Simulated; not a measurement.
Species: Cl2+. Configuration: [Ne] 3s2 3p3 (the NIST ground configuration).

All-electron calculation, scalar-relativistic Kohn-Sham, PBEsol, spin-unpolarised, spherical densities, finite nucleus; Fermi nuclear charge, rms radius 3.3654 fm. Program: a radial shooting solver on a logarithmic mesh with Libxc functionals.

Energy parts (hartree):
part                       energy
total                  -459.29852
kinetic                 461.34514
electron-nucleus      -1081.76080
Hartree                 187.69142
exchange-correlation    -26.57427

Orbitals (lengths in bohr, moments of r in powers of bohr):
orbital  occ.  eigenvalue (hartree)      <r^4>
1s          2             -101.9968  0.0003214
2s          2             -10.29144    0.09914
2p          6              -8.06144    0.09044
3s          2              -1.64725      9.139
3p          3              -1.16249      15.13
3d          0              -0.51105      64.88
4s          0              -0.45365      360.6

The highest occupied level is 3p at -31.633 eV. Summed over all electrons, <r^2> = 15.49 bohr^2, which gives a Langevin (diamagnetic) susceptibility term of -12.3 x 10^-6 cm^3/mol.

The run behind this took 0.07 s of wall time on one thread (processor not recorded).
